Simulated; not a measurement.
Values are calculated unless marked as measured or tabulated.
Polarisability of neutral silicon, [Ne] 3s2 3p2, at imaginary frequency. Level of theory: non-relativistic Kohn-Sham, LDA (Slater exchange, Perdew-Wang correlation), spin-unpolarised, spherical densities, point nucleus (a radial shooting solver on a logarithmic mesh with Libxc functionals). Response by self-consistent Sternheimer equations with the Hartree and adiabatic LDA kernel.

| w (hartree) | alpha1(iw) (bohr^3) |
|---|---|
| 0.00266 | 45.30 |
| 0.0143 | 45.10 |
| 0.0360 | 44.03 |
| 0.0697 | 41.02 |
| 0.118 | 35.41 |
| 0.186 | 27.82 |
| 0.280 | 19.81 |
| 0.413 | 12.78 |
| 0.605 | 7.506 |
| 0.892 | 4.052 |
| 1.35 | 2.031 |
| 2.12 | 0.9515 |
| 3.59 | 0.4133 |
| 6.94 | 0.1519 |
| 17.5 | 0.03317 |

Static values: alpha1 = 45.30 bohr^3 (6.713 angstrom^3; uncoupled 66.83). C6 = 376.2, triple-dipole C9 = 12270 atomic units. One-pole (London) frequency 4 C6 / (3 alpha1^2) = 0.244 hartree, against 0.153 for minus the highest occupied eigenvalue. The dipole shielding factor is 1.000, as the force sum rule N/Z = 1.000 demands. Recommended static value: 37.3 bohr^3 (Schwerdtfeger and Nagle, 2023 table).

Beside tabulated values, note that spin-unpolarised runs miss the spin-polarisation part of the exchange energy of open shells.

The run behind this took 0.28 s of wall time on one thread (processor not recorded).
